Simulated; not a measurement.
A nudged elastic band was laid between two geometries of CH5ClNSb (9 atoms, charge 0, multiplicity 1).

Method: RKS r2SCANh-D4/def2-SVP.

```
movable images  : 7
climbing image  : yes
spring          : 5.0 eV/Å²
optimiser       : quadratic models (default)
start path      : IDPP
force threshold : 0.05 eV/Å
iteration limit : 33
end points      : relaxed
```

Initial state:

```xyz
9
Properties=species:S:1:pos:R:3
N -0.279 1.915 0.345
Sb 0.899 0.320 0.874
C -0.167 -1.325 -0.135
Cl 0.969 -2.706 -0.281
H -0.645 1.885 -0.604
H -1.057 2.057 0.984
H 1.897 0.508 -0.506
H -1.032 -1.660 0.450
H -0.495 -1.041 -1.143
```

Final state:

```xyz
9
Properties=species:S:1:pos:R:3
N -0.779 1.574 0.260
Sb 0.782 0.382 0.882
C -0.051 -1.390 -0.092
Cl 1.222 -2.639 -0.252
H -0.651 1.974 -0.667
H -0.947 2.342 0.905
H 1.808 0.653 -0.474
H -0.869 -1.804 0.511
H -0.428 -1.138 -1.090
```

Q: What changes between the two ends?

A: No bond is made or broken. The height of N1 over the plane of its neighbours goes from 0.35 to -0.37 Å.

Q: What energy profile does the band end with?

A: It converged. The highest image is number 4 of 0 to 8, 0.048 eV above the first end and 0.061 eV above the last; the last end lies 0.012 eV below the first. A vibrational analysis at the climbing image gives one clearly imaginary mode, 402i cm⁻¹: a first-order saddle point.

| image | path coordinate (Å) | energy (eV) | height of N1 over the plane of its neighbours (Å) |
| --- | --- | --- | --- |
| 0 | 0.00 | 0.000 | 0.35 |
| 1 | 0.12 | 0.002 | 0.33 |
| 2 | 0.24 | 0.013 | 0.26 |
| 3 | 0.35 | 0.036 | 0.13 |
| 4 | 0.47 | 0.048 | 0.00 |
| 5 | 0.58 | 0.037 | -0.12 |
| 6 | 0.68 | 0.011 | -0.24 |
| 7 | 0.79 | -0.010 | -0.34 |
| 8 | 0.90 | -0.012 | -0.37 |

Q: What is the geometry of the highest image?

A: 
```xyz
9
Properties=species:S:1:pos:R:3
N -0.513 1.750 0.294
Sb 0.827 0.353 0.869
C -0.093 -1.388 -0.113
Cl 1.154 -2.670 -0.239
H -0.702 2.011 -0.663
H -1.058 2.255 0.978
H 1.845 0.563 -0.498
H -0.929 -1.781 0.478
H -0.444 -1.140 -1.123
```

Q: What are the harmonic wavenumbers there?

A: 402i, 66, 99, 190, 284, 501, 587, 625, 644, 724, 791, 824, 1089, 1146, 1421, 1513, 1947, 3108, 3200, 3631, 3764 cm⁻¹.

Run time: 3.4 min on 2 threads of Intel(R) Xeon(R) Platinum 8488C (Sapphire Rapids), on a shared host, peak memory 0.26 GiB.
